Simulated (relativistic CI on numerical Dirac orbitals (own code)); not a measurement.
These numbers are calculated, not measured: Dirac-Coulomb-Breit CI, KLI orbitals optimised for each configuration, model QED (radiative potential, 1s self-energy scaled to tabulated hydrogen-like ionisation energies up to Z = 110 and extrapolated), unscaled Slater integrals (own radial code, finite nucleus).

The strongest absorption lines from the ground level of an ion, among the configurations computed and to levels below about 49000 eV (vacuum wavelength in Å, gf): 0.3182 (1.1), 0.3183 (1.4), 0.3530 (0.65), 0.3705 (0.76), 0.4891 (3.9), 0.4895 (1.2), 0.8146 (0.85), 0.8244 (0.84).

Which ion is it?
A. Ts¹⁰⁷⁺
B. Hs¹⁰⁰⁺
C. Ts¹⁰⁹⁺
D. Ts¹¹¹⁺

C. Ts¹⁰⁹⁺ has 8 electrons and the ground level 2s2.2p4 3P_2; the strongest line goes to 2s2.2p3.3d 3D°_3. The pattern of lines fixes the number of electrons, and along that sequence the line energies rise steadily with the charge (about as its square where n changes within one kind of shell, about linearly where n is kept but much faster in heavy ions where fine structure, which grows about as Z⁴, sets the gap, and irregularly where shells cross), which fixes Z. Configurations outside the model, such as inner-shell arrays, can give stronger lines. At this charge energies of transitions that change n are usually good to better than 1 %, and those within a shell (Δn = 0) to a few per cent.

LS names give the leading component of a level, which can be under half, so a name can repeat, a term be missing and a line seem to break the LS rules.

Timing: the calculation behind this needed 2 s on one thread (processor not recorded).
